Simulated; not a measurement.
Species: CH3ClSi, SMILES `C[Si]Cl` (charge 0, multiplicity 1).

Question: Give a relaxed geometry from PBE0-D3(BJ)/def2-SVP.

Answer: This is not unique; one that fits is the end point of this relaxation (other conformers can exist; outside a Z-matrix the atoms follow the SMILES, hydrogens last).
Cartesian coordinates (Å) in one orientation:
```xyz
6

C     -0.601     0.049    -0.012
Si     1.016     1.026    -0.189
Cl     2.358    -0.569     0.117
H     -1.485     0.693    -0.138
H     -0.648    -0.434     0.980
H     -0.640    -0.764    -0.758
```
